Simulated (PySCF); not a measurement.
PySCF was given this input:
```python
from pyscf import gto, scf, dft, tdscf

mol = gto.Mole()
mol.atom = '''
    N     0.006236    0.145076    0.032800
    H    -0.832283   -0.470860   -0.123957
    H     0.788633   -0.544671   -0.105644
'''
mol.basis = '6-31+g*'
mol.charge = -1
mol.spin = 0
mol.verbose = 4
mol.build()

mf = dft.RKS(mol)
mf.xc = 'wb97x'
mf.kernel()
td = mf.TDA()
td.nstates = 5
td.kernel()
td.analyze()
```

**Question.** What is the computed number of basis functions (WB97X/6-31+G*, TDA (PySCF))?

**Answer.** 22

**Question.** Give the nuclear repulsion energy at the level WB97X/6-31+G*, TDA.

**Answer.** 7.3672 Eh

**Question.** What total energy does WB97X/6-31+G*, TDA give?

**Answer.** -55.8751 Eh

**Question.** What lowest excitation energy found does WB97X/6-31+G*, TDA give?

**Answer.** 3.72 eV, among singlets only. The HOMO of this anion lies at just -0.026 Eh, so the state is above the threshold for losing an electron. It is no bound excited state: the finite basis confines the electron, and more diffuse functions would lower the value.
